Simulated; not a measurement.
Reactions of C₃H₃F₃ (`CC(F)=C(F)F`).

Calculated with an electronic-structure code (gas phase, PBE0-D4/def2-TZVP geometries, no zero-point term in ΔE). CCSD(T)/CBS adds triple-zeta CCSD(T) − MP2 to the extrapolated MP2 energy (def2 sets, frozen cores). This one scheme is used for every species. One conformer a species, not always the lowest.

```json
{"reaction": "`CC(F)=C(F)F` + CH₄ → `C/C(F)=C(/C)F` + H–F", "CCSD(T)/CBS(def2) (kJ/mol)": "-61"}
{"reaction": "`CC(F)=C(F)F` + H₂ → `FC=C(F)F` + CH₄", "CCSD(T)/CBS(def2) (kJ/mol)": "?"}
{"reaction": "`CC(F)=C(F)F` + `O[SiH2]S` → `CO[SiH2]S` + `FC=C(F)F`", "CCSD(T)/CBS(def2) (kJ/mol)": "88"}
{"reaction": "`CC(F)=C(F)F` + `CNN` → `CNNC` + `FC=C(F)F`", "CCSD(T)/CBS(def2) (kJ/mol)": "52"}
```

Question: Fill in the missing values. (Estimate.)

Answer: The calculation gave: `CC(F)=C(F)F` + H₂ → `FC=C(F)F` + CH₄: -42.7 kJ/mol.

Largest T1 diagnostic: 0.013, for `FC=C(F)F`.

Wall times of runs on species here: PBE0-D4/def2-TZVP vibrational analysis (10 runs), 0.15 s to 3.1 min each. They ran on 2 to 4 threads of various AMD EPYC, Arm Neoverse and Intel Xeon processors (where recorded), plus one NVIDIA H100 GPU for one of the runs. Some shared hosts and GPUs; development build.
